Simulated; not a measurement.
A set of 12 reactions (group exchange), with CCSD(T)/CBS values in kJ/mol:

```json
{"reaction": "`CCCCO` + `FBF` → `CCB(F)F` + `CCO`", "ΔE": "-43.8"}
{"reaction": "`[BH2][GeH2][OH]` + `CCl` → `[OH][GeH2][CH2]Cl` + BH₃", "ΔE": "4.7"}
{"reaction": "`CO[SiH](F)[SiH3]` + `CC` → `CC[SiH](F)[SiH3]` + CH₃OH", "ΔE": "113.5"}
{"reaction": "`C#CO[SiH2]Br` + `C=C` → `C=C[SiH2]Br` + `C#CO`", "ΔE": "86.5"}
{"reaction": "`FCC(F)F` + BH₃ → `BC(F)F` + `CF`", "ΔE": "-1.1"}
{"reaction": "`CC(=N)[SiH3]` + `[SiH3][SiH2]BCl` → `[SiH3]B[SiH2][SiH3]` + `CC(=N)Cl`", "ΔE": "118.2"}
{"reaction": "`F[SiH2][GeH2][SiH3]` + `CC=S` → `CC([SiH3])=S` + `F[SiH2][GeH3]`", "ΔE": "30.6"}
{"reaction": "`F[CH2][GeH2][GeH3]` + `C[SiH](O)O` → `O[SiH](O)[CH2][GeH3]` + `F[CH2][GeH3]`", "ΔE": "39.5"}
{"reaction": "`O=C[BH][GeH3]` + `N=[C](F)[AlH2]` → `[AlH2][BH][GeH3]` + `N=C(F)C=O`", "ΔE": "29.3"}
{"reaction": "`[SiH3][CH2][AlH][TeH]` + BH₃ → `[BH2][AlH][CH2][SiH3]` + H₂Te", "ΔE": "159.4"}
{"reaction": "`CB(O)C=O` + `FCS` → `O=CC(F)S` + `CBO`", "ΔE": "25.2"}
{"reaction": "`C[SiH2]C1=C(F)C1` + `[CH3][SnH2][CH3]` → `C[SiH2][SnH2][CH3]` + `CC1=C(F)C1`", "ΔE": "15.3"}
```

Gas-phase electronic energies from the program, PBE0-D4/def2-TZVP geometries. CCSD(T)/CBS is the MP2 limit (def2-TZVPP, def2-QZVPP) plus CCSD(T) − MP2 in def2-TZVPP, frozen cores. This one scheme is used for every species. DFT in def2-TZVPP. B3LYP here is the variant with VWN-RPA as its local correlation; programs differ in this. Elements past krypton have def2 core potentials. For Br, Ge, Sn, Te outer-core shells are correlated without core-valence functions, which leaves a few kJ/mol of doubt a bond. Scalar relativity is left out up to krypton. Each species was taken in one conformer, which may not be the lowest.

**Question.** Give the mean, mean absolute and largest difference (level minus CCSD(T)/CBS, kJ/mol) for: PBE-D4, r2SCAN-D4, B3LYP-D4, ωB97X-V, r2SCAN, PBE0, MP2/def2-TZVPP, SCS-MP2/def2-TZVPP, CCSD/def2-TZVPP, CCSD(T)/def2-TZVPP, HF/def2-QZVPP, MP2/def2-QZVPP, MP2/CBS(def2), CCSD/CBS(def2). (An estimate is asked.)

**Answer.** The calculation gave: 
```csv
level,mean,mean absolute,largest
PBE-D4,-4.9,9.5,-19.2
r2SCAN-D4,-2.1,4.8,-14.9
B3LYP-D4,-1.2,3.8,-7.0
ωB97X-V,-2.2,2.9,-9.7
r2SCAN,-2.1,5.2,-14.6
PBE0,-3.9,8.3,-14.4
MP2/def2-TZVPP,1.4,4.2,11.1
SCS-MP2/def2-TZVPP,1.1,4.0,-5.9
CCSD/def2-TZVPP,-0.6,2.4,-10.1
CCSD(T)/def2-TZVPP,-0.7,1.7,-6.0
HF/def2-QZVPP,1.7,6.6,-22.5
MP2/def2-QZVPP,1.9,4.5,14.3
MP2/CBS(def2),2.1,4.4,17.1
CCSD/CBS(def2),0.1,1.6,-5.2
```

The largest T1 diagnostic in the set is 0.018, for `O=C[BH][GeH3]` (customary mark 0.02).

CCSD(T)/CBS is a level of theory with its own doubt, and the functionals carry their triple-zeta basis error, so these figures describe this set and don't rank the functionals.

Wall-clock times of runs on species here (3 to 15 atoms): PBE-D4/def2-TZVPP single point (46 runs), 0.3 to 6 s each on 2 to 4 threads, plus one NVIDIA H100 GPU for 2 of the runs; B3LYP-D4/def2-TZVPP single point (46 runs), 0.35 to 10 s each on 2 to 4 threads, plus one NVIDIA H100 GPU for 2 of the runs; wB97X-V/def2-TZVPP single point (46 runs), 0.75 to 14 s each on 2 to 4 threads, plus one NVIDIA H100 GPU for 2 of the runs; MP2/def2-QZVPP single point (37 runs), 3.7 to 39 s each on 2 to 4 threads, plus one NVIDIA H100 GPU for 3 of the runs; CCSD(T)/def2-QZVPP single point (9 runs), 3 s to 4.8 min each on 2 to 4 threads, plus one NVIDIA H100 GPU for one of the runs; PBE0-D4/def2-TZVP vibrational analysis (40 runs), 1.5 s to 4.4 min each on 2 to 4 threads. They ran on various AMD EPYC, Arm Neoverse and Intel Xeon processors (where recorded). Some hosts and some GPUs were shared, and the program was a development build.
